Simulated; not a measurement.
```yaml
crystal:
  periodic: [false, false, false]
  atoms:
    - {symbol: Ba, position_ang: [3.711862, -1.884974, -1.532879]}
    - {symbol: Ba, position_ang: [-3.694695, 1.906950, 1.547061]}
    - {symbol: S, position_ang: [-0.224163, 2.431407, -3.532593]}
    - {symbol: S, position_ang: [0.207018, -2.453405, 3.518412]}
basis:
  gaussian: {orbitals: def2-TZVP, nuclear_model: gaussian}
hamiltonian: {xc: {name: revPBE}, dispersion: d3bj}
scf: {omitted_lower_state_checks: [starts]}
```

```sh
$ dft run in.yaml --threads 4 --pin off --events-out ev --progress --plain --max-ram 3916MiB
```

Output, abridged:

```
Functional definition: revPBE
1096 factors; their error is unknown
mean field evaluation 1: about -23020.7737 eV, gradient 6.4e1 eV
mean field evaluation 2: about -22376.4424 eV, gradient 1.8e2 eV
mean field evaluation 4: about -23022.1115 eV, gradient 6.3e1 eV
mean field evaluation 8: about -23022.1114 eV, gradient 6.3e1 eV
mean field evaluation 16: about -23050.2119 eV, gradient 7.9e-2 eV
mean field evaluation 32: about -23050.2183 eV, gradient 1.3e-5 eV
mean field -23050.21832920 eV, -847.0798995991 hartree, gradient 1.8e-6 eV, S^2 0.000000; 0 other end points of the search recorded, 0 dependent functions left out
reference -23050.21842091 eV, -847.0799029693 hartree; 26, 26 occupied and 128, 128 virtual orbitals, 1096 factors
Total energy: -23050.31871859 eV, -847.0835888410 hartree
Checks for a lower state left out: starts
```

In this input the geometry is stretched to more than twice its size. The run converged. The result belongs to that input, not to the species as meant.

In the def2 sets Ba takes a core potential; there is no spin–orbit coupling.

Run time: a run of the calculation behind this (4 atoms in its input) took 7.5 s of wall time on 4 threads of Arm Neoverse V1. The host was shared with other jobs. The program was a development build.
